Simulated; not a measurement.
The numbers below are computed, except where a source is named.
Isoelectronic series with 84 electrons, all held in the configuration [Hg] 6p4, which need not be the ground one along the series. Level of theory: scalar-relativistic Kohn-Sham, PBEsol, spin-polarised, spherical densities, point nucleus; open shells are filled with parallel spins first (spin-orbit coupling, left out, can overturn this in heavy ions) (a radial shooting solver on a logarithmic mesh with Libxc functionals). Total energies (hartree) and mean radii <r> (bohr):

ion,E (hartree),6p down,6p up,6s down
Po,-22186.9202,2.841,2.793,2.045
At+,-22861.6302,2.479,2.460,1.912
Rn2+,-23549.3872,2.245,2.236,1.798
Fr3+,-24250.3237,2.072,2.067,1.701
Ra4+,-24964.5880,1.935,1.932,1.616
Ac5+,-25692.3407,1.822,1.820,1.541
Th6+,-26433.7543,1.726,1.725,1.474
Pa7+,-27189.0121,1.642,1.642,1.414
U8+,-27958.3089,1.569,1.569,1.359

Time and hardware: 9 timed runs behind this took 0.36 to 0.38 s of wall time each (median 0.37 s), on one thread (processor not recorded).
